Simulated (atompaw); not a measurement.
# Building the PAW (atompaw) potential for erbium (Er) (PBE, scalar-relativistic).

- Element: Er
- Generator: atompaw 4.2.0.5
- Type: PAW
- Functional: PBE
- Relativity: scalar-relativistic
- Frozen core: [Kr] 4d10
- Valence charge: 22
- Reference configuration: 4f12 5s2 5p6 5d0 6s1 6p0 (charge +1)
- Partial waves: 5s (bound): rc 1.75 bohr; 6s (bound): rc 1.80 bohr; 5p (bound): rc 1.80 bohr; 6p (bound, empty): rc 2.35 bohr; 5d (bound, empty): rc 2.35 bohr; 5d channel at 0.05 Ry: rc 2.35 bohr; 4f (bound): rc 1.45 bohr; 4f channel at -0.25 Ry: rc 1.45 bohr
- Local potential: bessel scheme, radius 1.65 bohr
- Core correction: smooth core density matched at 1.90 bohr
- Augmentation charge: besselshape compensation charge, radius 2.20 bohr; PAW radius 2.35 bohr; waves and projectors: custom polynom vanderbiltortho

All-electron outer shells of the reference configuration (PBE, scalar-relativistic, ld1.x):

| shell | level (eV) | outermost node (bohr) | outermost maximum (bohr) |
| --- | --- | --- | --- |
| 4p | -321.12 | 0.27 | 0.49 |
| 4d | -171.92 | 0.25 | 0.51 |
| 5s | -58.51 | 0.60 | 1.11 |
| 5p | -33.02 | 0.65 | 1.28 |
| 4f | -9.72 | – | 0.51 |
| 6s | -9.06 | 1.51 | 3.14 |
| 5d | -6.67 | 0.73 | 1.97 |
| 6p | -5.48 | 1.84 | 4.13 |

Results:

- Cutoffs needed: 100 Ry and 160 Ry (the cutoffs (Ry, on a coarse ladder) from which the occupation-weighted sum of valence levels, in a spherical-Bessel basis at the reference potential, stays within 10 and 1 mRy of its value at 400 Ry)
- Ghost test: no extra level below or beside the all-electron valence levels (s, p, d, f tested) (spherical-Bessel basis up to 400 Ry, 20 bohr box)
- Lowest eigenvalue of the overlap operator: 0.12 (s channel)
- Overlap eigenvalues printed by atompaw (projector basis): 0.17, 0.726, 0.865, 3.44, 133, 723, 1.54e+03, 2.01e+03
- Share of each valence orbital outside the PAW sphere: 5s 2 %, 6s 88 %, 5p 7 %, 6p 96 %, 5d 57 %, 4f 2 %

Generation and tests took about 25 s on one core of a shared server CPU.
